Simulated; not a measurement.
# Energy profile

The step: CH₆InNO ([CH3][In]([NH2])[OH]) → CH₄InN ([CH3][In][NH]) + H₂O (still joined by a long In–O bond); bonds formed: O2–H4; bonds broken: N3–H4; bonds weakened to dative contacts: In1–O2 (atoms numbered as in the saddle structure below).

```json
{"atom": "In1", "x (Å)": "0.1174", "y (Å)": "-0.3397", "z (Å)": "-0.4321"}
{"atom": "O2", "x (Å)": "-0.2204", "y (Å)": "1.8880", "z (Å)": "0.0098"}
{"atom": "N3", "x (Å)": "-0.2866", "y (Å)": "0.6420", "z (Å)": "-2.0512"}
{"atom": "H4", "x (Å)": "-0.2851", "y (Å)": "1.6961", "z (Å)": "-1.1063"}
{"atom": "C5", "x (Å)": "0.3719", "y (Å)": "-1.4893", "z (Å)": "1.3153"}
{"atom": "H6", "x (Å)": "-1.0321", "y (Å)": "2.2731", "z (Å)": "0.3482"}
{"atom": "H7", "x (Å)": "0.0940", "y (Å)": "0.3766", "z (Å)": "-2.9510"}
{"atom": "H8", "x (Å)": "-0.5828", "y (Å)": "-1.5689", "z (Å)": "1.8366"}
{"atom": "H9", "x (Å)": "0.7311", "y (Å)": "-2.4872", "z (Å)": "1.0681"}
{"atom": "H10", "x (Å)": "1.0928", "y (Å)": "-0.9906", "z (Å)": "1.9626"}
```

Electronic energies by CCSD(T) at an estimated basis limit (MP2 extrapolated from triple and quadruple zeta, plus CCSD(T) − MP2 in triple zeta), on PBE0-D4/def2-TZVP structures; CH₆InNO, closed shell; no counterpoise correction. Computed with an electronic-structure code (basis: def2-TZVPP and def2-QZVPP); correlated methods freeze the cores. Filled d shells of the heavier atoms are correlated. Core potentials replace the inner electrons of the atoms past krypton. The def2 sets are not built for correlating such inner shells, so the correlated values are less sure here. Extrapolation: Hartree–Fock as exp(−7.88 √X), correlation as X^−2.97.

Task: Give the profile in kJ/mol, counted from the start structure. (An estimate is asked for; the value comes from the calculation.)

Result: Computed:
```json
{"point": "start structure", "kJ/mol": "0.0"}
{"point": "saddle", "kJ/mol": "182.1"}
{"point": "end structure", "kJ/mol": "167.3"}
{"point": "separated: CH₄InN (linked as [CH3][In][NH]; In1, N3, C5, H7, H8, H9, H10; singlet) + H₂O (O2, H4, H6; singlet)", "kJ/mol": "236.0"}
```

T1 diagnostic: at most 0.024. The restricted Hartree–Fock reference is unstable towards an unrestricted one at one or more of these structures.

For scale, one of the runs: CCSD(T)/def2-TZVPP, 227 basis functions, launched by `dft run in.yaml --threads 4 --pin off --events-out ev --progress --plain --max-ram 9574MiB`. The run took 2.6 min on 4 CPU threads of an Arm Neoverse V1 (shared host), with 4.3 GiB of host memory at its peak.
